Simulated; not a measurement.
Reactions of C3H7In (`C=C[CH2][InH2]`).

Computed with an electronic-structure code on PBE0-D4/def2-TZVP structures; ΔE is electronic, products minus reactants. CBS: MP2 limit from def2 TZ/QZ plus the TZ coupled-cluster correction, frozen cores. This one scheme is used for every species. def2 core potentials past Kr. For Ge, I, In outer-core shells are correlated without core-valence functions, which leaves a few kJ/mol of doubt a bond. Scalar relativity is left out up to krypton. One conformer a species, not always the lowest.

**Question.** Order these by ΔE at CCSD(T)/CBS, lowest first. (Best estimate.)
A. `C=C[CH2][InH2]` + NH₃ → `N[CH2][InH2]` + `C=C`
B. `C=C[CH2][InH2]` + `N=C(O)O` → `N=C(O)[O][InH2]` + `C=CC`
C. `C=C[CH2][InH2]` + HI → `[InH2][I]` + `C=CC`
D. `C=C[CH2][InH2]` + `FC(F)(F)S` → `C=CSC(F)(F)F` + `[CH3][InH2]`
E. `C=C[CH2][InH2]` + CH₃NH₂ → `C[NH][InH2]` + `C=CC`
F. `C=C[CH2][InH2]` + `O=[CH][GeH3]` → `O=[CH][InH2]` + `C=C[CH2][GeH3]`
G. `C=C[CH2][InH2]` + `CCOC=O` → `C[CH2][InH2]` + `C=CCOC=O`

**Answer.** C (-169.4 kJ/mol), B (-71.7 kJ/mol), E (-32.4 kJ/mol), F (+9.3 kJ/mol), D (+17.6 kJ/mol), G (+33.0 kJ/mol), A (+81.5 kJ/mol).

Largest T1 diagnostic: 0.017, for `O=[CH][InH2]`.

Wall-clock times of runs on species here: PBE0-D4/def2-TZVP vibrational analysis (18 runs), 3.6 s to 2.4 min each. They ran on 2 to 4 threads of various AMD EPYC, Arm Neoverse and Intel Xeon processors (where recorded), plus one NVIDIA H100 GPU for one of the runs. Some shared hosts and GPUs; development build.
